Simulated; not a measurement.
`F[SiH2][SiH]1C[SiH2]1` + H₂ → `C1[SiH2][SiH2]1` + `F[SiH3]`  (hydrogenolysis of the Si–Si bond)

Gas-phase electronic energies from the program, PBE0-D4/def2-TZVP geometries. CBS: MP2 limit from def2 TZ/QZ plus the TZ coupled-cluster correction, frozen cores. This one scheme is used for every species. DFT in def2-TZVPP. B3LYP here is the variant with VWN-RPA as its local correlation; programs differ in this. Each species was taken in one conformer, which may not be the lowest.

`F[SiH2][SiH]1C[SiH2]1`:

Z-matrix (Å, degrees):
```
Si
Si 1 2.314
F 1 1.607 2 112.9
H 1 1.487 2 107.9 3 118.8
H 1 1.485 2 111.4 3 -120.8
Si 2 2.259 1 115.8 3 -141.1
C 2 1.910 1 116.2 3 -81.6
H 2 1.484 1 119.1 3 64.1
H 6 1.481 2 121.1 1 2.4
H 6 1.481 2 121.6 1 -154.1
H 7 1.087 2 117.3 1 10.0
H 7 1.088 2 115.5 1 144.6
```

H₂:

Cartesian coordinates in Å:
```
H 0.175 -0.039 -0.327
H -0.175 0.039 0.327
```

`C1[SiH2][SiH2]1`:

```xyz
9

C    -0.697    0.697   -0.073
Si    0.097   -0.771   -0.975
Si    0.665    0.008    1.055
H    -0.535    1.686   -0.497
H    -1.725    0.575    0.261
H     0.887   -0.445   -2.186
H    -0.751   -1.974   -1.142
H     0.211   -0.653    2.301
H     1.849    0.876    1.257
```

`F[SiH3]`:

Cartesian coordinates in Å:
```
F 0.179 1.549 -0.020
Si -0.005 -0.040 0.000
H -1.392 -0.344 0.423
H 0.969 -0.610 0.961
H 0.249 -0.556 -1.365
```

Question: Is it downhill or uphill in electronic energy at CCSD(T)/CBS, and by how much? (Best estimate.)

Answer: The calculation gave: Downhill: ΔE = -10.7 kJ/mol.

Question: What do these levels give: B3LYP-D4, ωB97X-V, ωB97M-V, B2PLYP, PBE, r2SCAN, PBE0, B3LYP, MP2/def2-TZVPP, SCS-MP2/def2-TZVPP, SCS-MP2/def2-QZVPP, CCSD/CBS(def2)? (Estimate.)

Answer: the program gave: B3LYP-D4 -9.9, ωB97X-V -14.0, ωB97M-V -15.6, B2PLYP -19.1, PBE -1.1, r2SCAN -5.0, PBE0 -8.5, B3LYP -21.9, MP2/def2-TZVPP -12.7, SCS-MP2/def2-TZVPP -21.1, SCS-MP2/def2-QZVPP -19.3, CCSD/CBS(def2) -17.4 kJ/mol.

Largest T1 diagnostic among the species: 0.013.

From PBE to PBE0 (25 % exact exchange), in def2-TZVPP and without D4, ΔE moves by −7.4 kJ/mol. The D4 term adds +11.9 kJ/mol with B3LYP and +6.9 kJ/mol with PBE0; it sums over pairs of atoms, weighted by their polarisabilities, and B3LYP, whose exchange is more repulsive, gets the larger term. In def2-TZVPP, CCSD(T) changes the Hartree–Fock value by +33.4 kJ/mol (the triples alone add +6.8 kJ/mol) and MP2 changes it by +34.9 kJ/mol.

Wall-clock times of runs on species here (2 to 12 atoms): PBE0-D4/def2-TZVPP single point (4 runs), 0.05 to 3.7 s each on 2 to 4 threads; B3LYP-D4/def2-TZVPP single point (4 runs), 0.1 to 7 s each on 2 to 4 threads; wB97M-V/def2-TZVPP single point (4 runs), 0.15 to 12 s each on 2 to 4 threads; CCSD(T)/def2-QZVPP single point (2 runs), 0.15 to 13 s each on 2 threads; PBE0-D4/def2-TZVP relaxation (4 runs), 0.15 to 34 s each on 2 to 4 threads; MP2/def2-QZVPP single point (2 runs), 18 to 26 s each on 2 to 4 threads. The processor was AMD EPYC 7B13 (where recorded). Some hosts were shared, and the program was a development build.
